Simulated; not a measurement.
The numbers below are computed, except where a source is named.
Removal energies from the bohrium ion Bh2+, [Rn] 5f14 6d4 7s1, by Delta-SCF beside the eigenvalue of the level emptied. Level of theory: scalar-relativistic Kohn-Sham, PBE, spin-polarised, spherical densities, finite nucleus; Fermi nuclear charge, rms radius of each element as measured or else 0.836 A^(1/3) + 0.57 fm (a radial shooting solver on a logarithmic mesh with Libxc functionals). Open shells are filled with parallel spins first.

| removed from | final configuration | Delta-SCF (eV) | -eigenvalue (eV) |
|---|---|---|---|
| 7s | [Rn] 5f14 6d4 | 27.952 | 23.888 |
| 6d | [Rn] 5f14 6d3 7s1 | 28.019 | 22.781 |
| 5f | [Rn] 5f13 6d4 7s1 | 63.470 | 54.484 |
| 6p | [Hg] 5f14 6p5 6d4 7s1 | 67.355 | 60.938 |

Time and hardware: 5 timed runs behind this took 0.47 to 0.48 s of wall time each (median 0.48 s), on one thread (processor not recorded).
